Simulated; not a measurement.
Species: Ra52+. Configuration: [Kr]. Calculated with a radial shooting solver on a logarithmic mesh with Libxc functionals: scalar-relativistic Kohn-Sham, LB94 model potential, spin-polarised, spherical densities, finite nucleus; Fermi nuclear charge, rms radius 5.7211 fm.

Normalised radial functions P(r) = r R(r), r in bohr:

```
   r/bohr * 3d (the largest magnitude, 2.7, reaches the edge; | marks zero)
0.0007237 *
 0.001029 *
 0.001475 *
 0.002114 *
 0.003006 *
 0.004309 *
 0.006127 *
 0.008781 |*
  0.01259 |*
   0.0179 |  *
  0.02565 |      *
  0.03677 |              *
  0.05228 |                           *
  0.07494 |                                           *
   0.1066 |                                                      *
   0.1527 |                                                  *
   0.2189 |                              *
   0.3113 |          *
   0.4461 | *
   0.6395 *
   0.9093 *
```

3d: eigenvalue -5855.1 eV, 0 radial nodes, <r> = 0.143 bohr, 90 % of the charge inside 0.220 bohr.

Cost: the run behind this took 0.27 s of wall time on one thread (processor not recorded).
